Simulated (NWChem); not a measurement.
CH6AsBO; SMILES CB(O)[AsH2]

```xyz
10

B      0.0939    -1.0446     0.0013
As     0.0709     1.0176     0.1118
H     -0.8889     1.1847    -1.0558
H      1.3105     1.2389    -0.7500
C     -1.2499    -1.8544     0.0151
H     -2.0106    -1.4100     0.6756
H     -1.0921    -2.9062     0.2985
H     -1.6804    -1.8426    -1.0021
O      1.2590    -1.7343    -0.0118
H      2.0461    -1.1827    -0.0612
```
Atoms are numbered in this order, from 1.

Results from NWChem. Pople sets run with spherical d functions. STO-3G and 3-21G are far too small for this property and stand as cheap habits. Coordinates come from a PBE0/def2-SVP optimisation. GIAO values for the isolated, static molecule; σ is the absolute isotropic shielding, δ = σ(reference) − σ with the isolated reference molecule computed at the same levels (13C: tetramethylsilane, 1H: tetramethylsilane, 17O: water).

| level | σ As2 (ppm) | δ H3 (ppm) | δ H4 (ppm) | δ C5 (ppm) | δ H6 (rotor mean) (ppm) | δ O9 (ppm) | δ H10 (ppm) |
|---|---|---|---|---|---|---|---|
| PBE0/pcSseg-1 | 1838.8 | 2.48 | 1.83 | 11.1 | 0.73 | 227.6 | 5.84 |
| Hartree-Fock/STO-3G | 2540.2 | 0.41 | -0.07 | 11.8 | 1.00 | 108.7 | 4.97 |
| B3LYP/6-31G* | 1923.1 | 2.47 | 1.87 | 10.1 | 0.69 | 194.0 | 5.64 |
| LDA (Slater exchange, VWN5)/pcSseg-1 | [?] | [?] | [?] | 11.2 | 0.72 | [?] | [?] |

### Question
Some entries are withheld; supply them.

### Answer

- LDA (Slater exchange, VWN5)/pcSseg-1, σ As2 (ppm): 1787.4
- LDA (Slater exchange, VWN5)/pcSseg-1, δ H3 (ppm): 2.72
- LDA (Slater exchange, VWN5)/pcSseg-1, δ H4 (ppm): 1.99
- LDA (Slater exchange, VWN5)/pcSseg-1, δ O9 (ppm): 257.5
- LDA (Slater exchange, VWN5)/pcSseg-1, δ H10 (ppm): 6.24
